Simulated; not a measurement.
Consider the ligand exchange at a Ge–C bond: `F/C=[CH]/[GeH3]` + `O[SiH2]S` → `O[SiH2][S][GeH3]` + `C=CF`.

Isolated molecules relaxed with PBE0-D4/def2-TZVP; ΔE leaves out vibrations. CCSD(T)/CBS is the MP2 limit (def2-TZVPP, def2-QZVPP) plus CCSD(T) − MP2 in def2-TZVPP, frozen cores. DFT in def2-TZVPP. For Ge outer-core shells are correlated without core-valence functions, which leaves a few kJ/mol of doubt a bond. Scalar relativity is left out up to krypton. Each species was taken in one conformer, which may not be the lowest.

`F/C=[CH]/[GeH3]`:

```xyz
9

F    -0.351    1.473   -2.320
C     0.141    0.738   -1.316
C    -0.597    0.343   -0.295
Ge    0.160   -0.715    1.132
H     1.195    0.527   -1.461
H    -1.645    0.629   -0.277
H     0.028    0.026    2.473
H    -0.575   -2.061    1.244
H     1.645   -0.960    0.820
```

`O[SiH2]S`:

Z-matrix (Å, degrees):
```
Si
S 1 2.133
O 1 1.642 2 113.5
H 1 1.478 2 111.7 3 117.8
H 1 1.484 2 102.9 3 -122.0
H 2 1.344 1 94.6 3 -65.2
H 3 0.959 1 117.2 2 -51.2
```

`O[SiH2][S][GeH3]`:

Z-matrix (Å, degrees):
```
Si
S 1 2.132
O 1 1.641 2 113.3
H 1 1.477 2 108.3 3 -116.5
H 1 1.489 2 107.5 3 123.0
Ge 2 2.227 1 98.1 3 -95.4
H 3 0.958 1 117.8 2 50.3
H 6 1.539 2 109.6 1 48.8
H 6 1.533 2 105.9 1 167.9
H 6 1.535 2 110.1 1 -72.0
```

`C=CF`:

Z-matrix (Å, degrees):
```
C
C 1 1.316
H 1 1.081 2 119.2
H 1 1.082 2 121.6 3 -180.0
F 2 1.336 1 122.3 3 180.0
H 2 1.084 1 125.7 3 0.0
```

| level | ΔE (kcal/mol) |
| --- | --- |
| PBE-D4 | -13.3 |
| MP2/def2-TZVPP | -12.7 |

Task: What does CCSD(T)/CBS give? (Estimate.)

Result: Computed: -12.9 kcal/mol. The listed levels differ from it by -0.4, 0.2 kcal/mol.

Largest T1 diagnostic among the species: 0.012.

The D4 term adds −1.2 kcal/mol with B3LYP and −0.6 kcal/mol with PBE0; it sums over pairs of atoms, weighted by their polarisabilities, and B3LYP, whose exchange is more repulsive, gets the larger term. In def2-TZVPP, CCSD(T) changes the Hartree–Fock value by +1.3 kcal/mol (the triples alone add −0.1 kcal/mol) and MP2 changes it by +0.8 kcal/mol.

B3LYP here is the variant with VWN-RPA as its local correlation; programs differ in this.

CCSD(T)/CBS has its own doubt, a few kJ/mol and more with outer-core shells, so smaller differences from it don't rank the levels.

Wall-clock times of runs on species here (6 to 10 atoms): PBE-D4/def2-TZVPP single point (4 runs), 1 to 3.9 s each on 2 to 4 threads; PBE0-D4/def2-TZVPP single point (4 runs), 1.1 to 4.7 s each on 2 to 4 threads; MP2/def2-QZVPP single point (4 runs), 5.5 to 23 s each on 2 to 4 threads; PBE0-D4/def2-TZVP relaxation (4 runs), 8 to 34 s each on 2 to 4 threads; CCSD(T)/def2-TZVPP single point (4 runs), 9 to 70 s each on 2 to 4 threads; PBE0-D4/def2-TZVP vibrational analysis (2 runs), 30 s to 1.9 min each on 2 threads. They ran on various AMD EPYC and Arm Neoverse processors (where recorded). Some hosts were shared, so the times are rough. The program was a development build.
